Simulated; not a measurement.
Reactions of `N[SiH](Cl)N[SiH3]`.

Gas-phase electronic energies from the program, PBE0-D4/def2-TZVP geometries. CCSD(T)/CBS adds triple-zeta CCSD(T) − MP2 to the extrapolated MP2 energy (def2 sets, frozen cores). This one scheme is used for every species. DFT in def2-TZVPP. No spin–orbit coupling; open shells (•) take unrestricted orbitals. Elements past krypton have def2 core potentials. For Sn outer-core shells are correlated without core-valence functions, which leaves a few kJ/mol of doubt a bond. Each species was taken in one conformer, which may not be the lowest.

| reaction | CCSD(T)/CBS(def2) (kJ/mol) |
| --- | --- |
| `N[SiH](Cl)N[SiH3]` + HCl → `[SiH3]N[SiH](Cl)Cl` + NH₃ | -33 |
| `N[SiH](Cl)N[SiH3]` + `CCSS` → `CCSS[SiH3]` + `N[SiH](N)Cl` | -5 |
| `N[SiH](Cl)N[SiH3]` + H–F → `N[SiH](F)Cl` + `N[SiH3]` | ? |
| `N[SiH](Cl)N[SiH3]` → `N[SiH](N)Cl` + `[SiH2]` | ? |
| `N[SiH](Cl)N[SiH3]` + `N[SiH](F)S` → `N[Si@H](F)S[Si@@H](N)Cl` + `N[SiH3]` | 16 |
| `N[SiH](Cl)N[SiH3]` + NH₃ → `N[SiH](N)N[SiH3]` + HCl | 49 |
| `N[SiH](Cl)N[SiH3]` + `[OH][SnH3]` → `[SiH3][O][SnH3]` + `N[SiH](N)Cl` | ? |
| `N[SiH](Cl)N[SiH3]` + H₂ → `[SiH3]N[SiH2]Cl` + NH₃ | 51 |
| `N[SiH](Cl)N[SiH3]` + `BNCC` → `BN([SiH3])CC` + `N[SiH](N)Cl` | 19 |
| `N[SiH](Cl)N[SiH3]` → `[NH][SiH](N)Cl`• + `[SiH3]`• | 491 |

Problem. Fill in the missing values. (An estimate is asked.)

Solution. The program gave: `N[SiH](Cl)N[SiH3]` + H–F → `N[SiH](F)Cl` + `N[SiH3]`: -66.3 kJ/mol; `N[SiH](Cl)N[SiH3]` → `N[SiH](N)Cl` + `[SiH2]`: +289.7 kJ/mol; `N[SiH](Cl)N[SiH3]` + `[OH][SnH3]` → `[SiH3][O][SnH3]` + `N[SiH](N)Cl`: -52.4 kJ/mol.

Largest T1 diagnostic: 0.015, for `[SiH3]`•.

Wall times of runs on species here (2 to 15 atoms): PBE0-D4/def2-TZVPP single point (22 runs), 0.05 to 12 s each on 2 to 4 threads, plus one NVIDIA H100 GPU for one of the runs; PBE0-D4/def2-TZVP vibrational analysis (19 runs), 0.15 s to 9.5 min each on 2 to 4 threads. They ran on various AMD EPYC, Arm Neoverse and Intel Xeon processors (where recorded). Some hosts and some GPUs were shared, so the times are rough. The program was a development build.
